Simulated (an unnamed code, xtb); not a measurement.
One start relaxed at several levels (xtb for GFN2-xTB, else the unnamed code in def2-TZVP; the unnamed code runs restricted): Cl2H2O2Si2 (intended: SMILES Cl[Si@H]1O[Si@H](Cl)O1), flat 2D drawing taken as the geometry.

```xyz
8

Cl     1.0996     1.6924    -2.1007
Si    -0.0688     0.9584    -0.8797
O      1.2371    -0.2245    -0.3412
Si     0.0688    -0.9584     0.8797
Cl    -1.0996    -1.6924     2.1007
O     -1.2371     0.2245     0.3412
H     -1.1111     1.9026    -1.3096
H      1.1111    -1.9026     1.3096
```
Charge 0, spin multiplicity 1.

The start has about C2h symmetry, which a relaxation tends to keep; saddle points are then followed down their imaginary modes, and whether a run stops on one can hang on numerical noise. Bonds are judged by distance (1.2 times the sum of covalent radii, 1.32 for bridging hydrogen, 1.5 where pieces are held stiffly; atoms across a flat four-ring of two O, N, S or halogen bridges, and doubly bridged s-block atoms, are not joined).

```tsv
level	first stationary point	lowering from it (kcal/mol)	final structure	point group	Cl–Si bonds (Å)	O–Si bonds (Å)	Si–H bonds (Å)	lowest mode (cm⁻¹)	rough cost (core-s, shared machine)
GFN2-xTB	minimum	0.0	same bonds	C2h	1.960	1.667	1.437	81	-
PBE	saddle of order 2, 389i, 283i cm⁻¹	80.1	same bonds	C2h	2.041	1.687	1.479	76	300
PBE0	saddle of order 2, 410i, 298i cm⁻¹	87.6	same bonds	C2h	2.024	1.667	1.468	79	600
```

GFN2-xTB: The run left the plane of its flat start without a push: numerical noise or an electronic solution of lower symmetry broke it.
